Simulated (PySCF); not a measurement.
Work out the structure from these simulated measurements.

Formula: C6H11O2P.

- Rotational structure: rotational constants A, B, C: 2.612, 0.976, 0.911 GHz [PBE0-D3(BJ)/def2-SVP]
- UV, first state: lowest singlet excitation: 7.38 eV (168 nm, f = 0.017) [TDDFT CAM-B3LYP/def2-SVPD]
- 13C NMR: chemical shifts (computed TMS as zero) by class: 11.3 (2 C), 5.4 (2 C), 4.9 (2 C) ppm [GIAO B3LYP/pcSseg-1]
- Dipole: 3.00 D [CAM-B3LYP/def2-SVPD]
- Polarisability: 94.5 au [CAM-B3LYP/def2-SVPD]
- NMR, other nuclei: isotropic shieldings of nuclei other than C and H, by class: 191 (1 O), 220 (1 O), 255 (1 P) ppm [GIAO B3LYP/pcSseg-1]
- Triplet: lowest triplet excitation (Tamm–Dancoff): 7.18 eV [TDA CAM-B3LYP/def2-SVPD]
- 1H NMR: chemical shifts (computed TMS as zero) by class: 1.77 (1 H), 1.17 (2 H), 0.91 (2 H), 0.70 (2 H), 0.66 (2 H), 0.63 (2 H) ppm [GIAO B3LYP/pcSseg-1]

Electronic properties: PySCF, gas phase, density fitting. Levels stand in brackets. Geometry: PBE0-D3(BJ)/def2-SVP, one conformer, isolated molecule. NMR values are class means; diastereotopic atoms form classes of their own.

Q: Propose a structure and show how it fits.

A: Numbering: `[O:1]=[P:2]([OH:3])([CH:4]1[CH2:5][CH2:6]1)[CH:7]1[CH2:8][CH2:9]1`. 6 carbons fall into 3 classes; from least to most shielded: ring sp3 carbon bound to phosphorus [C4/C7] (11.3 ppm, 2 C), three-membered-ring carbon [C6/C9] (5.4 ppm, 2 C, up to 4.6 ppm apart in this geometry), three-membered-ring carbon [C5/C8] (4.9 ppm, 2 C). Hydrogen classes from least to most shielded: 1 H on a hydroxyl oxygen, O3 (1.77 ppm), 2 H on 2 three-membered-ring carbons, C6/C9 (1.17 ppm), 2 H on 2 three-membered-ring carbons, C5/C8 (0.91 ppm), 2 H on 2 three-membered-ring carbons, C6/C9 (0.70 ppm), 2 H on 2 three-membered-ring carbons, C5/C8 (0.66 ppm), 2 H on 2 like atoms (sp3 carbon bound to phosphorus), C4/C7 (0.63 ppm). The other shieldings belong to: 191 ppm, phosphoryl oxygen [O1]; 220 ppm, hydroxyl oxygen [O3]; 255 ppm, phosphoryl phosphorus [P2]. The optimised geometry has point group C1 and is an asymmetric top. Structure: `O=P(O)(C1CC1)C1CC1`. Computed isomers that give other values at the same levels: `CP1(=O)CCC(=O)CC1` (lowest singlet excitation: 4.34 eV (286 nm, f = 0.000)). The assignments are read from this structure; whether some other isomer fits the data as well wasn't checked.

Conformer computed: `[O:1]=[P:2]([OH:3])([CH:4]1[CH2:5][CH2:6]1)[CH:7]1[CH2:8][CH2:9]1`: O1–P2–C4–C5 -40°, O1–P2–C7–C8 -30°, H–O3–P2–O1 -26°.

Wall times with 20 atoms in the input: B3LYP/pcSseg-1 NMR shielding, 22 s; PBE0-D3(BJ)/def2-SVP geometry optimisation, 91 s; TDDFT CAM-B3LYP/def2-SVPD (2 runs), 5 to 7.7 min each. They ran on one thread of AMD EPYC 9R45 or Arm Neoverse V1. Each time covers all that its run computed. The hosts were shared with other jobs, which can slow a run.
